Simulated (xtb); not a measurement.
xtb was given this input:
```
$ xtb mol.xyz --gfn 2 --chrg 1 --opt vtight --json

# file mol.xyz
4

Si    -0.25100305     0.00466905    -0.01342359
I      2.14678649    -0.03548006     0.02270138
H     -0.91278798     1.34807999    -0.00813071
H     -0.98767774    -1.26766888    -0.02902176
```

Problem. What does this run give for the HOMO-LUMO gap, total energy at the end of the optimisation?

Solution. 
```
Quantity                                         Result
-------------------------------------------  ----------
HOMO-LUMO gap                                   3.14 eV
total energy at the end of the optimisation  -6.1291 Eh
```
